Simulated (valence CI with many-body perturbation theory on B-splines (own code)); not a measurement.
# Run record, Cf35+

Calculated by configuration interaction combined with many-body perturbation theory (CI+MBPT): three valence electrons over a frozen Dirac-Fock core [Kr] 4d10 4f14, radial functions for each j: 6 s, 6 p, 5 d, 3 f, 1 g, with the one-electron correlation potential Σ1 (screened to all orders), the two-electron term Σ2, the three-electron term Σ3, Breit, model QED; selected single and double excitations, second order for the rest, scaled by the run's own slope (own B-spline code, finite nucleus).

Command, and the settings that its task file holds:

```sh
python run_cv.py task.json out
```

```
atom Cf  Z=98  mass_number=251  rms_radius_fm=5.8435
core [Kr] 4d10 4f14
valence 5s2 5p1
avg = 1
basis = S
breit = 1
cap = 10000
capref = 1200
cscale = 1
de = 0.0
dress = 0
eps = 1e-05
extrap = 1
h = 0.27
hh = 1
l2 = 3
lcore = 6
maxit = 60
n2 = 5
natural = 1
nlev = 20
nno = [3, 3, 3, 2, 1]
nroot = 26
nsp = [3, 3, 2, 1, 0]
pt2 = 1
qed = 1
rpa = 1
s1 = 1
s2 = 1
s3 = 1
screen = 1
tol = 2e-05
whole = 1
```

It took 63 s on 1 thread of Arm Neoverse V2, on a shared host.

Log. The first blocks belong to the next ion, which gives the ionisation energy. Fields: 2J, parity (1 odd), roots, reference size, generating configurations, candidates as configurations/state functions, variational space P, stored matrix elements, Davidson steps; e2 is the range of second-order energies in hartree. The first line gives the box (bohr), its intervals, the orbitals and the steps of their self-consistent field. Window is the range of levels sought, series limit the energy at which the first omitted orbital would enter, core excitation an estimate of the first excitation out of the core, left out the lowest levels not solved, and shifts from estimates the range by which levels moved from their first estimate, all in cm⁻¹.

```
rmax 4.1 intervals 58 orbitals 36 references ['5s2 5p', '5s 5p2', '5s2 5d', '5p3', '5s 5p 5d'] scf 3 t 0.9
2J=0 par=0 roots 2 ref 15 generators 2 cand 92/92 P 36/36 nnz 0 it 0
2J=0 par=0 roots 2 ref 15 generators 4 cand 71/71 P 76/76 nnz 0 it 0
   second order: generators 7 cand 31/31 e2 -0.00009 -0.00008
reference levels 244, estimated 19, window 1872565 1/cm; series limit 4526080, core excitation 2340706
2J=1 par=1 roots 2 ref 25 generators 4 cand 669/1007 P 481/704 nnz 0 it 0
2J=1 par=1 roots 2 ref 25 generators 9 cand 889/1343 P 481/704 nnz 0 it 0
   second order: generators 12 cand 1044/1583 e2 -0.00006 -0.00001
2J=1 par=0 roots 3 ref 22 generators 5 cand 377/551 P 557/816 nnz 0 it 0
2J=1 par=0 roots 3 ref 22 generators 9 cand 607/899 P 559/818 nnz 0 it 0
   second order: generators 13 cand 970/1472 e2 -0.00004 -0.00001
2J=3 par=1 roots 2 ref 39 generators 5 cand 693/1527 P 682/1313 nnz 0 it 2
2J=3 par=1 roots 2 ref 39 generators 8 cand 693/1527 P 682/1313 nnz 0 it 3
   second order: generators 13 cand 919/2032 e2 -0.00004 -0.00002
2J=3 par=0 roots 4 ref 31 generators 8 cand 940/2079 P 676/1340 nnz 0 it 1
2J=3 par=0 roots 4 ref 31 generators 12 cand 940/2079 P 677/1341 nnz 0 it 4
   second order: generators 19 cand 1334/2947 e2 -0.00006 -0.00003
2J=5 par=0 roots 2 ref 29 generators 4 cand 536/1252 P 594/1221 nnz 0 it 0
2J=5 par=0 roots 2 ref 29 generators 9 cand 1037/2563 P 594/1221 nnz 0 it 0
   second order: generators 15 cand 1457/3653 e2 -0.00007 -0.00004
left out: unestimated 2730969, estimated 2376504, shifts from estimates -3 to 0
operators 5.3
```

The Davidson iterations converged.

No measured spectrum was set against this ion. As an estimate, large intervals hold to a few tenths of a per cent, small ones and those within an open d or f shell to about a per cent. The list stops below the first excitations out of the core.

```
Valence energy                            : -153.7501 hartree
Ionisation energy                         : 1302.9 eV (NIST: 1300 ± 60 eV (theoretical))
Reference configurations for the orbitals : 5s2 5p, 5s 5p2, 5s2 5d, 5p3, 5s 5p 5d
Radial orbitals                           : 36
Box radius                                : 4.148 bohr
Largest variational space                 : 1341
Lowest levels                             : (5s^2 5p1/2) J=1/2 0.00, (5s 5p1/2^2) J=1/2 80.17, (5s^2 5p3/2) J=3/2 109.99, (5s 5p1/2 5p3/2) J=3/2 [a] 180.69, (5s 5p1/2 5p3/2) J=5/2 186.70, (5s 5p1/2 5p3/2) J=3/2 [b] 194.37, (5s 5p1/2 5p3/2) J=1/2 195.14 eV
```

Levels are named by their leading jj configuration (3d3/2^4 stands for four electrons in 3d with j = 3/2), which in mixed levels can hold well under half, so a name can repeat and another be missing. Letters in brackets count levels of one name in rising energy.
